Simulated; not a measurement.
C2H8GaN⁺, that is GaMe2(NH2) with one electron fewer. Total charge 1; doublet. Geometry r2SCAN-D4/def2-SVP, that of the neutral singlet; atoms count from 1.

```xyz
12

Ga    0.0151    0.0553   -0.1242
C     0.1200    1.2762    1.4110
H     0.2277    2.3262    1.0978
H     0.9821    1.0197    2.0495
H    -0.7807    1.1944    2.0416
C    -0.2850   -1.8845   -0.0462
H    -0.2229   -2.3529   -1.0408
H    -1.2815   -2.1035    0.3731
H     0.4533   -2.3715    0.6121
N     0.2149    0.7916   -1.7763
H     0.3683    1.7792   -1.9513
H     0.1886    0.2698   -2.6463
```

(1) Estimate the Mulliken populations from the PBE0/def2-TZVP orbitals of the program.

(2) Where does the spin sit?

(3) And the Mayer bond orders between heavy atoms (over 0.3)?

Answers

(1) 
```tsv
atom	charge (e)	spin (α − β)
Ga1	0.52	0.02
C2	-0.51	0.08
H3	0.17	0.00
H4	0.20	0.00
H5	0.20	0.01
C6	-0.51	0.08
H7	0.17	0.00
H8	0.20	0.00
H9	0.20	0.01
N10	-0.25	0.87
H11	0.32	-0.02
H12	0.32	-0.02
```
Mulliken values depend strongly on the basis.

(2) Summed by element: Ga 0.02, C 0.16, H -0.04, N 0.87, of 1 unpaired in all. Largest on single atoms: N10 0.87, C2 0.08, C6 0.08.

(3) Ga1–C2 1.01 (1.96 Å); Ga1–C6 1.01 (1.96 Å); Ga1–N10 0.88 (1.82 Å).
